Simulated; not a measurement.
Values are calculated unless marked as measured or tabulated.
Effect of the nuclear size on neutral roentgenium, [Rn] 5f14 6d10 7s1. Level of theory: Dirac Kohn-Sham, exchange-only LDA, spin-unpolarised, spherical densities, finite nucleus; Fermi nuclear charge, rms radius 6.05 fm (a radial shooting solver on a logarithmic mesh with Libxc functionals). The rms radius is varied about that value; shifts are against it.

[
 {"rms radius (fm)": "5.0233", "total energy shift (eV)": "-774", "density at nucleus (e/bohr^3)": "3.768e+07", "1s1/2 shift (meV)": "-277000", "2s1/2 shift (meV)": "-58400", "6s1/2 shift (meV)": "-290", "6p1/2 shift (meV)": "-41.3", "7s1/2 shift (meV)": "-29.7", "6d5/2 shift (meV)": "5.33", "7p1/2 (empty) shift (meV)": "-1.03"},
 {"rms radius (fm)": "5.4772", "total energy shift (eV)": "-435", "density at nucleus (e/bohr^3)": "3.484e+07", "1s1/2 shift (meV)": "-156000", "2s1/2 shift (meV)": "-32800", "6s1/2 shift (meV)": "-163", "6p1/2 shift (meV)": "-23.2", "7s1/2 shift (meV)": "-16.6", "6d5/2 shift (meV)": "2.99", "7p1/2 (empty) shift (meV)": "-0.578"},
 {"rms radius (fm)": "6.0522", "total energy shift (eV)": "0", "density at nucleus (e/bohr^3)": "3.183e+07", "1s1/2 shift (meV)": "0.000", "2s1/2 shift (meV)": "0.000", "6s1/2 shift (meV)": "0.000", "6p1/2 shift (meV)": "0.000", "7s1/2 shift (meV)": "0.000", "6d5/2 shift (meV)": "0.000", "7p1/2 (empty) shift (meV)": "0.000"},
 {"rms radius (fm)": "6.3185", "total energy shift (eV)": "203", "density at nucleus (e/bohr^3)": "3.061e+07", "1s1/2 shift (meV)": "72600", "2s1/2 shift (meV)": "15300", "6s1/2 shift (meV)": "75.7", "6p1/2 shift (meV)": "10.9", "7s1/2 shift (meV)": "7.74", "6d5/2 shift (meV)": "-1.40", "7p1/2 (empty) shift (meV)": "0.271"},
 {"rms radius (fm)": "7.2626", "total energy shift (eV)": "928", "density at nucleus (e/bohr^3)": "2.698e+07", "1s1/2 shift (meV)": "332000", "2s1/2 shift (meV)": "69800", "6s1/2 shift (meV)": "346", "6p1/2 shift (meV)": "50.0", "7s1/2 shift (meV)": "35.4", "6d5/2 shift (meV)": "-6.39", "7p1/2 (empty) shift (meV)": "1.25"}
]

Slopes of the eigenvalues against <r^2> in GHz/fm^2, as finite differences over the two radii next to the reference (eigenvalue slopes, not the field-shift constants of lines): 1s1/2 5560000, 2s1/2 1170000, 6s1/2 5810, 6p1/2 831, 7s1/2 594, 6d5/2 -107, 7p1/2 (empty) 20.7.

Cost: 5 timed runs behind this took 0.31 to 0.32 s of wall time each (median 0.32 s), on one thread (processor not recorded).
